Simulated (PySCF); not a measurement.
Method used: delta-SCF UKS SCAN, pcX-2 on the ionised atom, pcseg-1 elsewhere, spin-free X2C in PySCF. Geometries: GFN2-xTB; isolated species, one conformer each. Values against the vacuum level. 2p3/2 and 2p1/2 are the ΔSCF energy of one spin-free 2p hole plus the eigenvalues of a spin–orbit and ligand-field matrix of the shell.

Question: Order these sites by rising C 1s binding energy.
A. C4 in `[CH3:1][P+:2]1([CH3:3])[CH2:4][CH2:5]1`
B. C3 in `[CH3:1]/[CH:2]=[CH:3]\[PH2+:4][CH3:5]`
C. C3 in `[N:1]#[C:2][C@@H:3]1[CH2:4][S:5]1`
D. Carbon in `FC(F)(F)[SiH2]P`
E. C1 in `[CH2:1]=[CH:2][S:3](=[O:4])(=[O:5])[OH:6]`

Answer: E (291.56 eV), C (293.26 eV), B (295.44 eV), A (295.95 eV), D (297.37 eV).

The highest is bonded to 3 F and Si, the lowest to C (double bond) and 2 H; the range is 5.81 eV.

Question: Order these sites by rising P 1s binding energy.
A. Phosphorus in `C[P+]1(C)CC1`
B. Phosphorus in `[SiH2]1P[SiH2]P1`
C. Phosphorus in `C/C=C\[PH2+]C`
D. Phosphorus in `FC(F)(F)[SiH2]P`

Answer: B (2149.15 eV), D (2150.40 eV), A (2156.79 eV), C (2157.39 eV).

From the lowest up, the atoms are bonded to: H and 2 Si (2149.15); 2 H and Si (2150.40); 4 C in a species of charge +1 (2156.79); 2 C and 2 H in a species of charge +1 (2157.39).

Question: Rank by computed P 2p3/2 binding energy, lowest first.
A. Phosphorus in `C/C=C\[PH2+]C`
B. Phosphorus in `[SiH2]1P[SiH2]P1`
C. Phosphorus in `P[SiH2]C(F)(F)F`
D. Phosphorus in `C[P+]1(C)CC1`

Answer: B (135.69 eV), C (136.91 eV), D (143.15 eV), A (143.69 eV).

From the lowest up, the atoms are bonded to: H and 2 Si (135.69); 2 H and Si (136.91); 4 C in a species of charge +1 (143.15); 2 C and 2 H in a species of charge +1 (143.69).

Timing: 6 timed runs behind this (inputs of 8 to 15 atoms) took 18 s to 2.1 min of wall time each (median 31 s), on one thread of Arm Neoverse N1 or Arm Neoverse V1 (where recorded). Some hosts were shared with other jobs.
